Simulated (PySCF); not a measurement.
**Correlation energy of Rn⁺ (radon, charge +1)**

[Xe] 4f14 5d10 6s2 6p5, 2P determinant. Calculation: PySCF 2.14, in def2-SVP with the def2 core potential (60 electrons) (6s5p3d2f, 50 functions); a scalar-relativistic core potential. Frozen: 5s2 5p6 5d10; 7 electrons correlated.

MP2 pair energies summed by pair of shells (mhartree):

```
 pair  energy  share (%)
6p-6p  -63.98       63.0
6s-6p  -32.19       31.7
6s-6s   -5.36        5.3
```

Total MP2 correlation energy: -101.53 mhartree.

Same-spin part -23.14 and opposite-spin part -78.40 mhartree; SCS-MP2 scales them by 1/3 and 6/5 to -101.79 mhartree.

```
  level  correlation energy (mhartree)
   CCSD                        -117.64
    (T)                          -2.93
CCSD(T)                        -120.57
```

Diagnostics: T1 = 0.0052, D1 = 0.0146, largest double amplitude 0.040.

Q: Is a single reference adequate?

A: Yes, within this model without spin-orbit coupling: T1 lies below 0.03 and no double amplitude reaches 0.07.

Run times: of two timed runs behind this, the shorter took 0.04 s of wall time and the longer 1.4 s, on one thread of Arm Neoverse V1. The hosts were shared with other jobs, which can slow a run. Work shared with other runs, such as the integrals, isn't counted.
